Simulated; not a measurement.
Program: an electronic-structure code. Geometries: PBE0-D4/def2-TZVP. ΔE: electronic, gas phase. CBS: MP2 limit from def2 TZ/QZ plus the TZ coupled-cluster correction, frozen cores. This one scheme is used for every species. DFT in def2-TZVPP. For Se outer-core shells are correlated without core-valence functions, which leaves a few kJ/mol of doubt a bond. Scalar relativity is left out up to krypton. One conformer a species, not always the lowest.

Consider the formal exchange of groups at a C–S bond: `SC1=C[Se][SiH2]1` + SiH₄ → `[SiH3]C1=C[Se][SiH2]1` + H₂S.

```tsv
level	ΔE (kJ/mol)
ωB97X-V	-49.2
PBE0	-47.3
```

**Question.** What does CCSD(T)/CBS give? (Best estimate.)

**Answer.** Computed: -53.1 kJ/mol. The listed levels differ from it by 3.9, 5.8 kJ/mol.

Largest T1 diagnostic among the species: 0.012.

From PBE to PBE0 (25 % exact exchange), in def2-TZVPP and without D4, ΔE moves by −3.9 kJ/mol.

CCSD(T)/CBS has its own doubt, a few kJ/mol and more with outer-core shells, so smaller differences from it don't rank the levels.

Wall times of runs on species here: CCSD(T)/def2-TZVPP single point (4 runs), 0.3 s to 9.2 min each. They ran on 2 to 4 threads of Arm Neoverse N1 or Intel Xeon Platinum 8259CL (where recorded). Some shared hosts; development build.
